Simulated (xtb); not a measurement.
xtb input (GFN1-xTB):

```bash
xtb mol.xyz --gfn 1 --sp --chrg -1 --uhf 0
```
mol.xyz:
```
5

B     -0.80953461     0.63653466    -1.11672204
O     -0.53337405     1.96334539    -0.84866230
H      0.05058248     2.10885329    -0.08732984
Se     0.21466719    -0.62660416     0.32960015
H      0.96539856     0.30625160     1.25383317
```

End of the output:

```
         :::::::::::::::::::::::::::::::::::::::::::::::::::::
         ::                     SUMMARY                     ::
         :::::::::::::::::::::::::::::::::::::::::::::::::::::
         :: total energy             -10.693220515616 Eh    ::
         :: gradient norm              0.050878683477 Eh/a0 ::
         :: HOMO-LUMO gap              3.529512310133 eV    ::
         ::.................................................::
         :: SCC energy               -10.731774494220 Eh    ::
         :: -> electrostatic           0.175849315743 Eh    ::
         :: repulsion energy           0.039767990643 Eh    ::
         :: dispersion energy         -0.001214012039 Eh    ::
         :: halogen bond corr.         0.000000000000 Eh    ::
         :: add. restraining           0.000000000000 Eh    ::
         :: total charge              -1.000000000000 e     ::
         :::::::::::::::::::::::::::::::::::::::::::::::::::::

           -------------------------------------------------
          |                Property Printout                |
           -------------------------------------------------

    * Orbital Energies and Occupations

         #    Occupation            Energy/Eh            Energy/eV
      -------------------------------------------------------------
         1        2.0000           -0.5609240             -15.2635
         2        2.0000           -0.5145529             -14.0017
         3        2.0000           -0.3712299             -10.1017
         4        2.0000           -0.3041673              -8.2768
         5        2.0000           -0.2752802              -7.4908
         6        2.0000           -0.2420258              -6.5859
         7        2.0000           -0.1637563              -4.4560
         8        2.0000           -0.1133645              -3.0848
         9        2.0000           -0.0683994              -1.8612 (HOMO)
        10                          0.0613078               1.6683 (LUMO)
        11                          0.1063994               2.8953
        12                          0.1205632               3.2807
        13                          0.1425160               3.8781
        14                          0.1715548               4.6682
        15                          0.2489176               6.7734
        16                          0.2607933               7.0965
        17                          0.2711420               7.3782
        18                          0.3748313              10.1997
Note: The following floating-point exceptions are signalling: IEEE_DENORMAL
normal termination of xtb
        19                          0.6228183              16.9477
        20                          0.6730787              18.3154
        21                          0.7809030              21.2495
      -------------------------------------------------------------
                  HL-Gap            0.1297072 Eh            3.5295 eV
             Fermi-level           -0.0035458 Eh           -0.0965 eV

  Mulliken/CM5 charges         n(s)   n(p)   n(d)
     1B    -0.28536 -0.37239   1.526  1.759  0.000
     2O    -0.56200 -0.69916   1.686  4.876  0.000
     3H     0.26269  0.44135   0.737  0.000  0.000
     4Se   -0.30707 -0.30776   1.941  4.375 -0.009
     5H    -0.10826 -0.06204   1.108  0.000  0.000

Wiberg/Mayer (AO) data.
largest (>0.10) Wiberg bond orders for each atom

 ---------------------------------------------------------------------------
     #   Z sym  total        # sym  WBO       # sym  WBO       # sym  WBO
 ---------------------------------------------------------------------------
     1   5 B    2.161 --     2 O    1.155     4 Se   0.931
     2   8 O    2.086 --     1 B    1.155     3 H    0.899
     3   1 H    0.977 --     2 O    0.899
     4  34 Se   1.943 --     5 H    0.963     1 B    0.931
     5   1 H    1.007 --     4 Se   0.963
 ---------------------------------------------------------------------------

Topologies differ in total number of bonds
Writing topology from bond orders to xtbtopo.mol

 dipole moment from electron density (au)
     X       Y       Z
   1.2708  -0.4509   1.7130  total (Debye):    5.541

           -------------------------------------------------
          | TOTAL ENERGY              -10.693220515616 Eh   |
          | GRADIENT NORM               0.050878683477 Eh/α |
          | HOMO-LUMO GAP               3.529512310133 eV   |
           -------------------------------------------------

------------------------------------------------------------------------
------------------------------------------------------------------------
 total:
 SCF:
```
